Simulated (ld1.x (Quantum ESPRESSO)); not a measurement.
# How hard is this N TM potential?

N, norm-conserving Troullier–Martins (Kleinman–Bylander form), made with ld1.x (Quantum ESPRESSO) 7.5 (revPBE, non-relativistic). Core [He], reference 2s2 2p3. Waves: 2p (bound): rc 2.10 bohr; 3d channel at -0.15 Ry: rc 1.74 bohr; 2s (bound): rc 0.75 bohr. Local part: the s channel. Core correction: a·sin(br)/r model core inside 0.65 bohr.

The pseudo-atom Hamiltonian at the reference potential is diagonalised in spherical Bessel functions j_l(qr) that vanish at 20 bohr, with q² up to the cutoff. All-electron valence levels (Ry): 2p -0.5175, 2s -1.3666.

Problem. How do the lowest levels (Ry) of each channel move with the cutoff, and are there ghosts?

Solution.

| cutoff (Ry) | p #1 | d #1 | d #2 | s #1 | s #2 | f #1 | Σ f·Δε (mRy) |
| --- | --- | --- | --- | --- | --- | --- | --- |
| 8 | -0.1565 | 0.0750 | 0.1753 | -1.2274 | -0.0164 | 0.1187 | 1361.2 |
| 15 | -0.3915 | 0.0750 | 0.1752 | -1.2426 | -0.0168 | 0.1187 | 625.9 |
| 21 | -0.4795 | 0.0750 | 0.1752 | -1.2838 | -0.0180 | 0.1187 | 279.3 |
| 35 | -0.5172 | 0.0750 | 0.1752 | -1.3405 | -0.0198 | 0.1187 | 53.0 |
| 45 | -0.5173 | 0.0750 | 0.1752 | -1.3547 | -0.0203 | 0.1187 | 24.3 |
| 60 | -0.5174 | 0.0750 | 0.1752 | -1.3584 | -0.0204 | 0.1187 | 16.5 |
| 90 | -0.5175 | 0.0750 | 0.1752 | -1.3603 | -0.0204 | 0.1187 | 12.5 |
| 110 | -0.5175 | 0.0750 | 0.1752 | -1.3630 | -0.0205 | 0.1187 | 7.1 |
| 160 | -0.5175 | 0.0750 | 0.1752 | -1.3659 | -0.0206 | 0.1187 | 1.3 |
| 200 | -0.5175 | 0.0750 | 0.1752 | -1.3660 | -0.0206 | 0.1187 | 1.1 |
| 300 | -0.5175 | 0.0750 | 0.1752 | -1.3665 | -0.0206 | 0.1187 | 0.1 |
| 400 | -0.5175 | 0.0750 | 0.1752 | -1.3666 | -0.0206 | 0.1187 | 0.0 |

Result: no extra level below or beside the all-electron valence levels (p, d, s, f tested); 10 mRy is reached at 100 Ry and 1 mRy at 230 Ry.

Its largest configuration-test error is +1885 meV.

Time and hardware: the run behind this took 0.95 s of wall time on one thread (processor not recorded).
